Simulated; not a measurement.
Reaction (redistribution): `NB([SiH3])CF` + `F[SiH2][O][ZnH]` → `NB([SiH3])[O][ZnH]` + `FC[SiH2]F`

Computed with an electronic-structure code on PBE0-D4/def2-TZVP structures; ΔE is electronic, products minus reactants. CCSD(T)/CBS is the MP2 limit (def2-TZVPP, def2-QZVPP) plus CCSD(T) − MP2 in def2-TZVPP, frozen cores. DFT in def2-TZVPP. B3LYP here is the variant with VWN-RPA as its local correlation; programs differ in this. Scalar relativity is left out up to krypton. Each species was taken in one conformer, which may not be the lowest. Close contacts that the SMILES don't draw, and that count in the energies: Zn···N 2.18 Å in `NB([SiH3])[O][ZnH]`.

**Question.** Is it downhill or uphill in electronic energy at CCSD(T)/CBS, and by how much? (Estimate.)

**Answer.** The program gave: Uphill: ΔE = +19.4 kcal/mol.

**Question.** What do these levels give: PBE0-D4, ωB97M-V, PBE, PBE0, B3LYP, SCS-MP2/def2-TZVPP? (An estimate is asked.)

**Answer.** The program gave: PBE0-D4 18.3, ωB97M-V 19.1, PBE 17.6, PBE0 18.6, B3LYP 20.8, SCS-MP2/def2-TZVPP 20.2 kcal/mol.

Largest T1 diagnostic among the species: 0.016.

From PBE to PBE0 (25 % exact exchange), in def2-TZVPP and without D4, ΔE moves by +1.0 kcal/mol. In def2-TZVPP, CCSD(T) changes the Hartree–Fock value by −4.2 kcal/mol (the triples alone add −1.1 kcal/mol) and MP2 changes it by −2.6 kcal/mol.

Wall times of runs on species here (7 to 12 atoms): PBE0-D4/def2-TZVPP single point (4 runs), 2.7 to 4.8 s each; wB97M-V/def2-TZVPP single point (4 runs), 9.5 to 18 s each; PBE0-D4/def2-TZVP relaxation (4 runs), 22 s to 2.2 min each; CCSD(T)/def2-TZVPP single point (2 runs), 78 s to 2.8 min each. They ran on 2 to 4 threads of various AMD EPYC and Arm Neoverse processors. The hosts were shared with other jobs. The program was a development build.
